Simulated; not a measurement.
PBE against PBE0 for [NbF4]+. Each level is taken at its own relaxed geometries (where no basis is named, def2-TZVP with def2 ECPs; DFT functionals carry a dispersion term only where D3 is named).

The structure compared is the lowest at PBE0 among those that both levels reach and that pass the checks made (modes over 15 cm⁻¹, clear bonding, no singlet with degenerate open orbitals and, where defined, T1 under 0.022 for singlets or 0.03 for open shells and <S²> within 0.1 of the pure value). Its geometry at PBE0:

```xyz
5

Nb     0.0001     0.0001     0.0000
F      1.1674     0.8401    -1.0556
F      0.8743    -1.1092     1.0898
F     -1.1446    -0.9314    -1.0022
F     -0.8972     1.2004     0.9680
```
Charge +1, spin multiplicity 1.

| quantity | PBE | r2SCAN | B3LYP (VWN5) | PBE0 | PBE − PBE0 |
|---|---|---|---|---|---|
| triplet above singlet (kcal/mol) | 118.1 | 117.2 | 115.0 | 116.3 | +1.8 |
| mean F–Nb bond of the singlet (Å) | 1.805 | 1.793 | 1.797 | 1.784 | +0.021 |
| highest mode of the singlet (cm⁻¹) | 796 | 824 | 818 | 836 | -39 |
| harmonic zero-point energy of the singlet (kcal/mol) | 5.88 | 6.06 | 6.04 | 6.16 | -0.29 |

Energy differences are electronic, without zero-point terms. Open shells are unrestricted. Singlets are unrestricted at PBE, r2SCAN, B3LYP (VWN5), PBE0. Only some starts were tried; other isomers or loose complexes may lie lower. Modes are matched by rank, not by symmetry. The multiplicity alone is fixed; the levels may sit in different spatial states. 

PBE0 is itself an approximate functional, so these are differences between two approximations. Differences are taken before rounding.
Like structures have the same bonds, angles within 12° and torsions within 30°; open shells and d-metal species must also agree within 0.045 Å and 12 % in the top mode, and such a diatomic may not be both longer by over 0.015 Å and stiffer by over 3 % at one level, to screen out the grossest mismatches of electronic state.
Spin–orbit coupling is left out, which matters for heavy atoms.
Bonds are judged by distance (1.2 times the sum of covalent radii, 1.32 for bridging hydrogen, 1.5 where pieces are held stiffly; atoms across a flat four-ring of two O, N, S or halogen bridges, and doubly bridged s-block atoms, are not joined).
